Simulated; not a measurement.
All-electron atom: Cn in [Rn] 5f14 6d10 7s2 (a chosen configuration; the ground configuration is not known). Method: scalar-relativistic Kohn-Sham, PBE, spin-polarised, spherical densities, finite nucleus; Fermi nuclear charge, rms radius 6.07 fm (estimated from 0.836 A^(1/3) + 0.57 fm); hard spherical wall at 3.5 bohr; computed with a radial shooting solver on a logarithmic mesh with Libxc functionals.

Radial electron density D(r) = 4 pi r^2 rho(r):

```
   r/bohr * D(r) (the largest magnitude, 235, reaches the edge; | marks zero)
 0.002157 |                             *
 0.002471 |                                *
 0.002853 |                                  *
 0.003295 |                                     *
 0.003806 |                                       *
  0.00436 |                                        *
 0.005036 |                                         *
 0.005815 |                                        *
 0.006716 |                                       *
 0.007756 |                                      *
 0.008886 |                                    *
  0.01026 |                                  *
  0.01185 |                                  *
  0.01369 |                                  *
  0.01568 |                                    *
  0.01811 |                                        *
  0.02092 |                                             *
  0.02416 |                                                  *
   0.0279 |                                                     *
  0.03196 |                                                      *
  0.03691 |                                                    *
  0.04263 |                                                *
  0.04923 |                                            *
   0.0564 |                                          *
  0.06514 |                                             *
  0.07523 |                                                  *
  0.08688 |                                                      *
   0.1003 |                                                    *
    0.115 |                                               *
   0.1328 |                                       *
   0.1533 |                                    *
   0.1771 |                                      *
   0.2029 |                                         *
   0.2343 |                                        *
   0.2706 |                                 *
   0.3125 |                       *
   0.3609 |                 *
   0.4134 |                *
   0.4775 |                 *
   0.5514 |                *
   0.6368 |             *
   0.7296 |          *
   0.8426 |       *
   0.9731 |     *
    1.124 |    *
    1.298 |   *
    1.487 |  *
    1.717 | *
    1.983 | *
     2.29 |*
    2.624 |*
    3.031 *
```

D(r) has 5 maxima, at r = 0.00524, 0.0310, 0.0904, 0.213, 0.489 bohr, and minima at 0.0122, 0.0551, 0.155, 0.404 bohr, inside which lie 1.78, 10.47, 30.29, 62.70 electrons.

The run behind this took 0.67 s (wall time) on one thread (processor not recorded).
